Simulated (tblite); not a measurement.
C₅H₉F₃P₂.
Geometry (GFN2-xTB, Å), atoms numbered from 1 in this order:
```
atom  x, y, z in Å
F1     1.3407    2.8821   -0.8376
C2     0.2888    2.1680   -0.4099
F3    -0.7966    2.6550   -1.0256
F4     0.1463    2.4468    0.8982
P5     0.5193    0.3228   -0.7801
C6     1.9295    0.1094    0.4069
P7     2.4960   -1.6666    0.5350
C8    -0.8766   -0.2248    0.2683
C9    -1.5666   -1.5154   -0.0844
C10   -2.2507   -0.2191   -0.3489
H11    2.7794    0.6974    0.0416
H12    1.6702    0.4751    1.4069
H13    1.2222   -2.2016    0.7410
H14    2.4264   -1.9197   -0.8368
H15   -0.7941    0.0307    1.3214
H16   -1.9197   -2.1355    0.7260
H17   -1.1989   -2.0747   -0.9327
H18   -3.0795    0.0721    0.2780
H19   -2.3458    0.1071   -1.3746
```

Level: GFN2-xTB in tblite, geometry and Hessian alike; calculated harmonic values, unscaled, isolated species. Errors from tens to a few hundred cm⁻¹ against measured bands are possible. Modes of hydrogen on phosphorus can be 10 to 20 % off. One conformer, not necessarily the lowest.

Harmonic wavenumbers (cm⁻¹): 44.3, 53.0, 56.0, 96.1, 113.8, 145.6, 183.6, 201.6, 243.9, 256.7, 285.4, 330.4, 434.9, 469.9, 477.1, 624.4, 662.6, 676.9, 692.3, 749.6, 804.1, 833.3, 869.1, 888.6, 956.9, 989.1, 1031.6, 1036.1, 1052.5, 1067.7, 1072.6, 1079.0, 1081.5, 1084.3, 1138.6, 1148.4, 1158.4, 1212.4, 1323.3, 1389.9, 1432.2, 1476.7, 2251.1, 2312.3, 2909.8, 2923.3, 2989.5, 3078.6, 3082.1, 3091.0, 3106.0.

A = 1164, B = 765.8, C = 526.9 MHz; mass 188.013 u (most abundant isotopes); point group C1, symmetry number 1.

**Question.** Zero-point energy?

**Answer.** Half the sum of the wavenumbers: 28334 cm⁻¹ = 338.95 kJ/mol.

**Question.** Entropy at 273.15 K, 1 bar (ideal gas, RRHO, classical rotation)?

**Answer.** Translation 172.34, rotation 128.21, vibration 154.75: S = 455.3 J/(mol K).

**Question.** And Cp and H(273.15 K) − H(0)?

**Answer.** Cp = 178.71 J/(mol K), of which vibrations give 145.46 (their classical limit is 51 R = 424.0); H(273.15 K) − H(0) = 30.50 kJ/mol without the zero-point energy, 21.41 from vibrations.

**Question.** How do the functions run with temperature in this model?

**Answer.** 
```csv
T (K),S (J/(mol K)),Cp (J/(mol K)),H − H(0) (kJ/mol),G − H(0) (kJ/mol),ln q(vib)
150,367.3,121.5,12.06,-43.03,4.75
250,440.0,167.6,26.49,-83.51,8.38
298.15,471.5,190.6,35.11,-105.45,10.04
400,533.9,235.0,56.85,-156.70,13.44
600,642.0,297.9,110.63,-274.59,19.75
900,774.3,353.0,209.07,-487.83,28.27
```

q(vib) and H(0) count from the zero-point level.

**Question.** What must be added to the electronic energy to get the Gibbs energy at 273.15 K and 1 bar?

**Answer.** ZPE + [H(273.15 K) − H(0)] − T·S = 338.95 + 30.50 − 124.37 = 245.08 kJ/mol.

**Question.** Which modes carry the vibrational entropy at 273.15 K?

**Answer.** 44.3 cm⁻¹: 20.43; 53.0 cm⁻¹: 18.95; 56.0 cm⁻¹: 18.50; 96.1 cm⁻¹: 14.06; 113.8 cm⁻¹: 12.69; 145.6 cm⁻¹: 10.72 J/(mol K); the other 45 give 59.40 together.

**Question.** Blend soft modes into free rotors: weight 1/[1 + (100 cm⁻¹/ν̃)⁴] for the oscillator and the rest for a rotor with moment μB/(μ + B), μ = h/(8π²ν), B = 10⁻⁴⁴ kg m². What vibrational entropy results?

**Answer.** 139.17 J/(mol K) in place of 154.75, which changes −T·S at 273.15 K by +4.26 kJ/mol.

Hindered rotation and anharmonicity are outside this model. Other conformers, if any are populated, would add a mixing term that is left out. The structure is chiral; the term R ln 2 for an equal mix with its mirror image is left out.

The run took 0.78 s of wall time on Intel Xeon 6975P-C, one thread, no GPU, on a shared host. The figure is for the frequency step alone.
